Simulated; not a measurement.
Reaction (redistribution): `FC1=N[SiH2]1` + `C[O][Zn][F]` → `FC1=N[SiH]1F` + `C[O][ZnH]`

Program: an electronic-structure code. Geometries: PBE0-D4/def2-TZVP. ΔE: electronic, gas phase. CBS: MP2 limit from def2 TZ/QZ plus the TZ coupled-cluster correction, frozen cores. DFT in def2-TZVPP. HSE06 is defined as in plane-wave codes. Scalar relativity is left out up to krypton. Each species was taken in one conformer, which may not be the lowest.

(1) Is it downhill or uphill in electronic energy at CCSD(T)/CBS, and by how much? (Estimate.)

(2) What do these levels give: LDA (SPW92), BLYP-D4, ωB97X-V, PBE-QIDH, HSE06, CCSD/CBS(def2)? (Estimate.)

Largest T1 diagnostic among the species: 0.017.

Answers

(1) Computed: Downhill: ΔE = -0.78 eV.

(2) The calculation gave: LDA (SPW92) -0.96, BLYP-D4 -0.83, ωB97X-V -0.85, PBE-QIDH -0.87, HSE06 -0.85, CCSD/CBS(def2) -0.78 eV.

From BLYP to BHLYP (50 % exact exchange), in def2-TZVPP and without D4, ΔE moves by −0.10 eV. At CCSD(T), def2-SVP lies +0.15 eV from the extrapolated value and def2-TZVPP −0.07 eV. Leaving LDA and LC-ωPBE aside and taking each functional with its dispersion term where it has one, the values, not all of them listed here, spread over 0.15 eV, from B97M-V to revPBE-D4. LDA lies −0.15 eV from PBE without D4.

Wall times of runs on species here (6 to 7 atoms): revPBE-D4/def2-TZVPP single point (4 runs), 1.2 to 23 s each; PBE0-D4/def2-TZVP vibrational analysis (3 runs), 50 to 70 s each. They ran on 2 threads of various AMD EPYC and Arm Neoverse processors (where recorded). Some hosts were shared with other jobs. The program was a development build.
